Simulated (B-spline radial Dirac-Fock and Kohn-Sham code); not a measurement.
## Ionisation of each subshell: Rn⁴³⁺

System: the Rn⁴³⁺ ion in the configuration [Kr] 4d7; nuclear rms radius 5.6915 fm (A = 222).

Calculated with an atomic code on a B-spline grid, using relaxed Dirac-Fock hole states (ΔSCF) with Breit and QED corrections and a finite nucleus. Correlation and solid-state effects are left out. Energies are counted from the vacuum level. Subshells whose hole state is unreliable or did not converge are left out.

All terms are in eV, carry their sign (relaxation lowers the binding energy) and add up to the binding energy; ⟨r⟩ is the mean radius of the orbital in the initial state.

```csv
subshell,−ε (Koopmans),relaxation,Gaunt,retardation,self-energy,vacuum polarisation,binding energy,⟨r⟩ (bohr)
1s,101049.9,-68.78,-422.05,40.44,-261.13,59.33,100397.7,0.015
2s,20171.8,-29.88,-50.63,3.93,-40.84,8.84,20063.2,0.062
2p1/2,19451.3,-35.07,-84.95,8.60,-2.33,0.78,19338.4,0.051
2p3/2,16697.1,-30.34,-56.08,12.73,-3.57,-0.28,16619.6,0.060
3s,6471.7,-8.71,-10.52,0.83,-9.73,2.08,6445.6,0.161
3p1/2,6150.8,-9.74,-17.37,1.52,-0.79,0.20,6124.6,0.152
3p3/2,5507.8,-8.19,-11.30,2.65,-0.95,-0.08,5490.0,0.168
3d5/2,4864.7,-10.00,-5.65,0.80,0.30,-0.09,4850.1,0.151
4s,2839.9,-1.47,-3.25,0.32,-2.99,0.64,2833.2,0.332
4p1/2,2692.9,-1.59,-5.19,0.51,-0.23,0.06,2686.5,0.328
4p3/2,2494.7,-1.31,-3.36,0.87,-0.29,-0.03,2490.6,0.353
4d,2245.3,-1.42,-1.82,0.30,0.13,-0.03,2242.4,0.349
```

For the deepest level, K (1s), the Breit terms make up -0.380 % of the binding energy, QED -0.201 % and orbital relaxation -0.069 %.

Spin-orbit splittings: 2p 2718.8 eV, 3p 634.7 eV, 4p 195.9 eV.

Going to the tabulated ground configuration of the next ion removes an electron from N4,5 (4d), computed at 2242.4 eV. NIST lists 2227 ± 4 eV as the ionisation energy of this species (theoretical), -15.44 eV from the computed value. Where a p, d or f shell is open in either ion the computed value averages over both j values and all terms, while the table refers to the lowest levels; that difference holds spin-orbit splitting (largest in heavy or highly charged ions), term energies where several electrons share open shells, and correlation, and it can reach 10 % or more.
